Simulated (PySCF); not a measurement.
## Assignment exercise: C₅H₁₀B₂Cl₂

Molfile (atoms numbered from 1):
```
C5H10B2Cl2
     RDKit          3D

 19 19  0  0  0  0  0  0  0  0999 V2000
    4.4532    0.8202    2.6635 Cl  0  0  0  0  0  0  0  0  0  0  0  0
    4.7429    1.0659    0.9447 B   0  0  0  0  0  0  0  0  0  0  0  0
    6.2649    1.8236    0.4972 Cl  0  0  0  0  0  0  0  0  0  0  0  0
    3.6971    0.6428   -0.1289 C   0  0  2  0  0  0  0  0  0  0  0  0
    3.1148    1.9891   -0.7111 B   0  0  0  0  0  0  0  0  0  0  0  0
    1.6125    2.3523   -0.5048 C   0  0  0  0  0  0  0  0  0  0  0  0
    0.6948    1.2066   -0.0802 C   0  0  0  0  0  0  0  0  0  0  0  0
    1.3819    0.2555    0.8925 C   0  0  0  0  0  0  0  0  0  0  0  0
    2.6317   -0.3826    0.2934 C   0  0  0  0  0  0  0  0  0  0  0  0
    4.3417    0.2804   -0.9563 H   0  0  0  0  0  0  0  0  0  0  0  0
    3.8620    2.7689   -1.2591 H   0  0  0  0  0  0  0  0  0  0  0  0
    1.2084    2.9330   -1.3507 H   0  0  0  0  0  0  0  0  0  0  0  0
    1.6874    3.1040    0.3150 H   0  0  0  0  0  0  0  0  0  0  0  0
   -0.2380    1.5937    0.3616 H   0  0  0  0  0  0  0  0  0  0  0  0
    0.3888    0.6382   -0.9766 H   0  0  0  0  0  0  0  0  0  0  0  0
    0.6814   -0.5361    1.2040 H   0  0  0  0  0  0  0  0  0  0  0  0
    1.6563    0.7994    1.8139 H   0  0  0  0  0  0  0  0  0  0  0  0
    2.3340   -0.9634   -0.5967 H   0  0  0  0  0  0  0  0  0  0  0  0
    3.0529   -1.1107    1.0049 H   0  0  0  0  0  0  0  0  0  0  0  0
  1  2  1  0
  2  3  1  0
  2  4  1  0
  4  5  1  0
  5  6  1  0
  6  7  1  0
  7  8  1  0
  8  9  1  0
  9  4  1  0
  4 10  1  6
  5 11  1  0
  6 12  1  0
  6 13  1  0
  7 14  1  0
  7 15  1  0
  8 16  1  0
  8 17  1  0
  9 18  1  0
  9 19  1  0
M  END
```

- PBE0-D3(BJ)/def2-SVP geometry
- NMR shieldings at B97-2/pcSseg-1/GIAO
- program: PySCF 2.14.0 with density-fitted response routines
- no relativistic terms, rapidly exchanging positions averaged, isolated molecule, a single conformation

δ = σ(ref) − σ, references computed at the same level: 13C, 1H vs TMS.

Question: Assign these signals to the numbered atoms. 13C{1H} NMR (computed): δ 55.2 (CH), 30.8 (CH2), 28.0 (CH2), 28.0 (CH2), 25.0 (CH2).

Answer: 
| δ (ppm) | atoms | environment | reason |
| --- | --- | --- | --- |
| 55.2 | C4 | sp3 CH bonded to 2 B | – |
| 30.8 | C6 | sp3 CH2 bonded to B | – |
| 28.0 | C9 | sp3 CH2 in a ring | saturated and bonded to C and H only |
| 28.0 | C8 | sp3 CH2 in a ring | – |
| 25.0 | C7 | sp3 CH2 in a ring | – |

C9 and C8 lie closer than the usual error of such a calculation, so a measured spectrum could show them in the other order.

Question: Assign these signals to the numbered atoms. 1H NMR (400 MHz, computed): δ 7.34 (br, 1H), 3.02 (m, 1H), 2.19 (m, 1H), 2.19 (m, 1H), 1.84 (m, 1H), 1.77 (m, 1H), 1.67 (m, 1H), 1.45 (m, 1H), 1.33 (m, 1H), 0.70 (m, 1H).

Answer: 
7.34 → H11, hydrogen on a boron bonded to 2 C, in a 6-membered ring
3.02 → H10, hydrogen on an sp3 CH bonded to 2 B
2.19 → H19, hydrogen on an sp3 CH2 in a ring
2.19 → H12, hydrogen on an sp3 CH2 bonded to B
1.84 → H17, hydrogen on an sp3 CH2 in a ring: far from electronegative atoms and π systems
1.77 → H14, hydrogen on an sp3 CH2 in a ring
1.67 → H16, hydrogen on an sp3 CH2 in a ring: far from electronegative atoms and π systems
1.45 → H18, hydrogen on an sp3 CH2 in a ring
1.33 → H15, hydrogen on an sp3 CH2 in a ring
0.70 → H13, hydrogen on an sp3 CH2 bonded to B

H19 and H12; H17 and H14; H14 and H16 lie closer than the usual error of such a calculation, so a measured spectrum could show them in the other order.

Hydrogens on boron are broadened and split by 11B (spin 3/2, 80 %) and 10B (spin 3). A carbon bonded to boron is broadened by the quadrupolar boron nucleus and is often missing from a measured spectrum. Shifts are as computed. Against solution values, carbons near 30 ppm lie about +1 ppm off and those near 130 ppm about +2 ppm. Of 1211 compounds with measured shifts, 218 miss one by over three times the rms of a fit or turn the order of signals round; such compounds aren't used in these exercises. No couplings were computed; multiplicities are counted from neighbouring protons, with m where these are inequivalent, close in shift, in a saturated or five-membered ring or joined by F or P, and br s for small geminal =CH2 splittings.

The B97-2/pcSseg-1 NMR shielding run behind this (19 atoms in its input) needed 70 s on one thread of Arm Neoverse N1, with a peak memory of 1.1 GiB. The host was shared with other jobs, which can slow a run.
